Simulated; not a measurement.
Polarisability of neutral radon, [Rn], at imaginary frequency. Calculated with a radial shooting solver on a logarithmic mesh with Libxc functionals: scalar-relativistic Kohn-Sham, LDA (Slater exchange, VWN5 correlation), spin-unpolarised, spherical densities, finite nucleus; Fermi nuclear charge, rms radius 5.6915 fm. Response by self-consistent Sternheimer equations with the Hartree and adiabatic LDA kernel, the relativistic mass of each level held fixed and spin-orbit coupling left out.

| w (hartree) | alpha1(iw) (bohr^3) | alpha2(iw) (bohr^5) |
|---|---|---|
| 0.00266 | 35.61 | 305.0 |
| 0.0143 | 35.57 | 304.7 |
| 0.0360 | 35.32 | 303.0 |
| 0.0697 | 34.54 | 297.7 |
| 0.118 | 32.76 | 285.2 |
| 0.186 | 29.51 | 261.3 |
| 0.280 | 24.72 | 223.8 |
| 0.413 | 18.97 | 175.4 |
| 0.605 | 13.27 | 123.9 |
| 0.892 | 8.493 | 77.96 |
| 1.35 | 5.020 | 43.31 |
| 2.12 | 2.739 | 20.90 |
| 3.59 | 1.310 | 8.438 |
| 6.94 | 0.4800 | 2.578 |
| 17.5 | 0.1101 | 0.4490 |

Static values: alpha1 = 35.61 bohr^3 (5.277 angstrom^3; uncoupled 60.11), alpha2 = 305.0 bohr^5, alpha3 = 5695 bohr^7. C6 = 440.1, C8 = 19480, triple-dipole C9 = 11070 atomic units. One-pole (London) frequency 4 C6 / (3 alpha1^2) = 0.463 hartree, against 0.290 for minus the highest occupied eigenvalue. Recommended static value: 35 bohr^3 (Schwerdtfeger and Nagle, 2023 table).

Time and hardware: the run behind this took 1.2 s of wall time on one thread (processor not recorded).
